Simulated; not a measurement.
Po, configuration [Hg] 6p2 7s2 (not the ground configuration). Calculated with a radial shooting solver on a logarithmic mesh with Libxc functionals: scalar-relativistic Kohn-Sham, LDA (Slater exchange, Perdew-Wang correlation), spin-polarised, spherical densities, finite nucleus; open shells are filled with parallel spins first (spin-orbit coupling, left out, can overturn this in heavy ions); Fermi nuclear charge, rms radius 5.5628 fm.

Local quantities along the radius. ELF = 1/(1 + alpha^2) is the electron localisation function; alpha = (tau - tau_W)/tau_unif compares the Pauli kinetic energy density with that of the uniform gas (summed over spins). tau is taken from the large components.

| r (bohr) | ELF | alpha |
|---|---|---|
| 0.0005966 | 1.000 | 0.01978 |
| 0.0008282 | 1.000 | 0.02112 |
| 0.00115 | 0.999 | 0.02328 |
| 0.001596 | 0.999 | 0.02677 |
| 0.002198 | 0.999 | 0.03233 |
| 0.003051 | 0.998 | 0.04208 |
| 0.004236 | 0.996 | 0.06009 |
| 0.00588 | 0.991 | 0.09674 |
| 0.008162 | 0.968 | 0.1806 |
| 0.01133 | 0.866 | 0.3934 |
| 0.01573 | 0.555 | 0.8953 |
| 0.02166 | 0.336 | 1.405 |
| 0.03007 | 0.481 | 1.038 |
| 0.04174 | 0.723 | 0.6193 |
| 0.05795 | 0.659 | 0.7193 |
| 0.08044 | 0.361 | 1.331 |
| 0.1117 | 0.544 | 0.9146 |
| 0.155 | 0.698 | 0.6571 |
| 0.2135 | 0.327 | 1.436 |
| 0.2963 | 0.548 | 0.9082 |
| 0.4114 | 0.696 | 0.6603 |
| 0.5711 | 0.351 | 1.359 |
| 0.7928 | 0.532 | 0.9381 |
| 1.101 | 0.627 | 0.7707 |
| 1.528 | 0.414 | 1.189 |
| 2.104 | 0.446 | 1.113 |
| 2.921 | 0.230 | 1.829 |
| 4.054 | 0.235 | 1.804 |
| 5.628 | 0.915 | 0.3051 |
| 7.813 | 0.998 | 0.04986 |
| 10.85 | 1.000 | 0.01162 |
| 15.06 | 1.000 | 0.003097 |

On this mesh the ELF has minima near r = 0.022, 0.080, 0.21, 0.67, 1.8, 3.5 bohr, which separate the shells, and maxima near 0.049 (0.74), 0.16 (0.70), 0.35 (0.70), 0.93 (0.66), 2.1 (0.45).

The run behind this took 0.29 s of wall time on one thread (processor not recorded).
